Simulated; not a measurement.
Consider the substitution at a C–O bond: `N#COC(F)[SiH3]` + HBr → `FC([SiH3])Br` + `N#CO`.

Computed with an electronic-structure code on PBE0-D4/def2-TZVP structures; ΔE is electronic, products minus reactants. CCSD(T)/CBS is the MP2 limit (def2-TZVPP, def2-QZVPP) plus CCSD(T) − MP2 in def2-TZVPP, frozen cores. This one scheme is used for every species. DFT in def2-TZVPP. B3LYP here is the variant with VWN-RPA as its local correlation; programs differ in this. For Br outer-core shells are correlated without core-valence functions, which leaves a few kJ/mol of doubt a bond. Scalar relativity is left out up to krypton. Each species was taken in one conformer, which may not be the lowest.

(1) Is it downhill or uphill in electronic energy at CCSD(T)/CBS, and by how much? (Estimate.)

(2) What do these levels give: PBE-D4, B3LYP-D4, ωB97X-V, ωB97M-V, B2PLYP, PBE, PBE0, HF/def2-TZVPP, CCSD/def2-TZVPP, CCSD(T)/def2-TZVPP, HF/def2-QZVPP, MP2/CBS(def2)? (Best estimate.)

Largest T1 diagnostic among the species: 0.014.

Answers

(1) The calculation gave: Downhill: ΔE = -13.1 kJ/mol.

(2) Computed: PBE-D4 -16.3, B3LYP-D4 -10.0, ωB97X-V -6.5, ωB97M-V -9.7, B2PLYP -9.7, PBE -16.0, PBE0 -13.7, HF/def2-TZVPP 1.8, CCSD/def2-TZVPP -6.7, CCSD(T)/def2-TZVPP -8.1, HF/def2-QZVPP 2.3, MP2/CBS(def2) -19.1 kJ/mol.

In def2-TZVPP, CCSD(T) changes the Hartree–Fock value by −9.9 kJ/mol (the triples alone add −1.4 kJ/mol) and MP2 changes it by −16.0 kJ/mol.

Wall times of runs on species here (2 to 10 atoms): PBE-D4/def2-TZVPP single point (4 runs), 0.55 to 2.7 s each; CCSD(T)/def2-TZVPP single point (4 runs), 0.89 s to 4 min each. They ran on 2 to 4 threads of AMD EPYC 7R13 or Arm Neoverse V1. The hosts were shared, so the times are rough. The program was a development build.
